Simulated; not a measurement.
An input meant for Sr₃O₃ (charge 0, singlet; with a point charge).

A further run on the cluster Sr3O3 (the lowest singlet isomer of a short search).

```yaml
crystal:
  periodic: [false, false, false]
  atoms:
    - {symbol: Sr, position_ang: [1.590226, -0.496090, -1.750538]}
    - {symbol: Sr, position_ang: [-1.365560, -0.584289, -0.103678]}
    - {symbol: Sr, position_ang: [0.621830, 1.090175, 2.065010]}
    - {symbol: O, position_ang: [-1.421926, 0.959927, 1.565829]}
    - {symbol: O, position_ang: [1.043197, -0.366677, 0.417210]}
    - {symbol: O, position_ang: [-0.467757, -0.603045, -2.193832]}
basis:
  gaussian: {orbitals: def2-TZVP, point_charges: [{charge: -1.00, position_ang: [5.377, -0.860, 0.078]}]}
magnetization: {spin_polarized: true, initial_magnetization: 0}
hamiltonian: {xc: {name: HF}}
correlation: {active_space: {window: {electrons: 2, orbitals: 1}}}
scf: {omitted_lower_state_checks: [starts]}
output: {forces: true}
```

```sh
$ dft run in.yaml --threads 4 --pin off --events-out ev --progress --plain --max-ram 3916MiB
```

Shortened log:

```
Error: invalid value for `correlation.active_space`: it starts from restricted Hartree–Fock orbitals; set hamiltonian.xc: hf without magnetization.spin_polarized
```

In the def2 sets Sr takes a core potential; there is no spin–orbit coupling.

Timing: the calculation behind this (6 atoms in its input) lasted 0.05 s of wall time on 4 threads of Arm Neoverse V2. The host was shared, so the time is rough. The program was a development build.
